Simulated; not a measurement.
The numbers below are computed, except where a source is named.
Np78+, 15 electrons, occupied as [He] 2s2 2p5.5 3s2 3p3 4p0.5 (fractional occupations, a model configuration). Code: a radial shooting solver on a logarithmic mesh with Libxc functionals. Model: Dirac Kohn-Sham, exchange-only B88, spin-unpolarised, spherical densities, finite nucleus; open shells fill j = l - 1/2 first; Fermi nuclear charge, rms radius 5.7436 fm.

Unscreened Slater integrals over Kohn-Sham orbitals (eV). Large and small components are both included. Empty in this configuration: 4p3/2.

| integral | value |
|---|---|
| F0(4p1/2,4p1/2) | 99.121 |
| F0(4p1/2,3p3/2) | 119.64 |
| G2(4p1/2,3p3/2) | 13.589 |
| F0(4p1/2,3p1/2) | 123.17 |
| G0(4p1/2,3p1/2) | 12.467 |
| F0(4p1/2,3s1/2) | 120.69 |
| G1(4p1/2,3s1/2) | 10.837 |
| F0(4p1/2,4p3/2) | 94.889 |
| G2(4p1/2,4p3/2) | 45.262 |
| F0(3p3/2,3p3/2) | 173.88 |
| F2(3p3/2,3p3/2) | 85.594 |
| F0(3p3/2,3p1/2) | 183.35 |
| G2(3p3/2,3p1/2) | 84.014 |
| F0(3p3/2,3s1/2) | 177.05 |
| G1(3p3/2,3s1/2) | 113.14 |
| F0(3p3/2,4p3/2) | 112.45 |
| F2(3p3/2,4p3/2) | 37.809 |
| G0(3p3/2,4p3/2) | 10.844 |
| G2(3p3/2,4p3/2) | 12.499 |
| F0(3p1/2,3p1/2) | 195.50 |
| F0(3p1/2,3s1/2) | 187.31 |
| G1(3p1/2,3s1/2) | 112.98 |
| F0(3p1/2,4p3/2) | 115.44 |
| G2(3p1/2,4p3/2) | 13.034 |
| F0(3s1/2,3s1/2) | 180.95 |
| F0(3s1/2,4p3/2) | 113.33 |
| G1(3s1/2,4p3/2) | 11.796 |
| F0(4p3/2,4p3/2) | 91.389 |
| F2(4p3/2,4p3/2) | 46.333 |

Run time: the run behind this took 0.06 s on one thread (processor not recorded).
